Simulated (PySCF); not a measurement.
Si(GeH3)(Me)2(NMe2), C4H15GeNSi, SMILES [Si](N(C)C)([GeH3])(C)C, singlet (GFN2-xTB optimised geometry):

```
22

C     -0.004    -1.124     2.660
N     -0.565    -1.314     1.345
C     -1.900    -1.855     1.399
Si    -0.036    -0.367     0.000
C     -0.636     1.455     0.000
C      1.867    -0.367     0.000
Ge    -0.856    -1.395    -1.947
H      1.015    -0.762     2.574
H     -0.584    -0.403     3.250
H      0.005    -2.075     3.200
H     -2.588    -1.191     1.936
H     -2.278    -2.004     0.388
H     -1.889    -2.821     1.912
H     -0.273     2.004     0.865
H     -0.294     1.978    -0.889
H     -1.722     1.505     0.010
H      2.264    -1.355     0.208
H      2.278     0.321     0.732
H      2.235    -0.062    -0.975
H     -0.046    -1.108    -3.179
H     -2.233    -0.959    -2.369
H     -0.974    -2.892    -1.980
```

Method: PySCF with B3LYP/def2-SVP.

Q: What are the frontier orbital energies and the dipole moment?

A: HOMO-2 -8.38 eV, HOMO-1 -7.65 eV, HOMO -5.93 eV, LUMO 0.71 eV, LUMO+1 0.83 eV; dipole moment 1.88 D.

On the same geometry PBE/def2-SVP run with PySCF 2.14.0 gives HOMO-2 -7.28 eV, HOMO-1 -6.70 eV, HOMO -4.82 eV, LUMO 0.03 eV, LUMO+1 0.21 eV; dipole moment 1.83 D.

Meta-Löwdin charges at B3LYP/def2-SVP: C1 -0.17, N2 -0.43, C3 -0.17, Si4 0.81, C5 -0.55, C6 -0.54, Ge7 0.07, H8 0.10, H9 0.07, H10 0.09, H11 0.07, H12 0.10, H13 0.09, H14 0.10, H15 0.11, H16 0.11, H17 0.11, H18 0.10, H19 0.11, H20 -0.06, H21 -0.07, H22 -0.06.
